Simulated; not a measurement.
Reactions of `CB(O)[SeH]`.

Computed with an electronic-structure code on PBE0-D4/def2-TZVP structures; ΔE is electronic, products minus reactants. CCSD(T)/CBS adds triple-zeta CCSD(T) − MP2 to the extrapolated MP2 energy (def2 sets, frozen cores). DFT in def2-TZVPP. B3LYP here is the variant with VWN-RPA as its local correlation; programs differ in this. For Br, Se outer-core shells are correlated without core-valence functions, which leaves a few kJ/mol of doubt a bond. Scalar relativity is left out up to krypton. One conformer a species, not always the lowest.

```tsv
reaction	PBE-D4 (kJ/mol)	ωB97M-V (kJ/mol)	CCSD/CBS(def2) (kJ/mol)	B3LYP-D4 (kJ/mol)
`CB(O)[SeH]` + `NC[SeH]` → `NB(O)[SeH]` + `CC[SeH]`	-116	-124	-126	-123
`CB(O)[SeH]` + `C[SiH2][AlH][OH]` → `[OH][AlH][SiH2][SeH]` + `CB(C)O`	-11	-13	-13	-12
`CB(O)[SeH]` + `C=NB[SiH3]` → `C=NB[SeH]` + `CB(O)[SiH3]`	27	24	24	25
`CB(O)[SeH]` + `C=C[SiH2]O` → `O[SiH2]/C=C/[SeH]` + `CBO`	88	95	97	89
`CB(O)[SeH]` + HBr → `CB(O)Br` + H₂Se	-26	-30	-28	-28
`CB(O)[SeH]` + `[SiH3][SiH]1CO1` → `CB(O)[SiH]1CO1` + `[SiH3][SeH]`	25	21	24	23
`CB(O)[SeH]` + `COC` → `COC[SeH]` + `CBO`	94	97	100	94
`CB(O)[SeH]` + `OC(F)[SiH2][SiH3]` → `CB(O)[SiH2][SiH3]` + `OC(F)[SeH]`	79	94	98	90
```

Q: Give the CCSD(T)/CBS values in the same order. (Best estimate.)

A: Computed: -124, -12, 25, 96, -27, 25, 99, 95 kJ/mol.

Largest T1 diagnostic: 0.017, for `C=NB[SiH3]`.

Wall times of runs on species here (2 to 14 atoms): PBE-D4/def2-TZVPP single point (24 runs), 0.55 to 9 s each; PBE0-D4/def2-TZVP vibrational analysis (20 runs), 3.5 s to 5.5 min each. They ran on 2 to 4 threads of various AMD EPYC, Arm Neoverse and Intel Xeon processors (where recorded). Some hosts were shared with other jobs. The program was a development build.
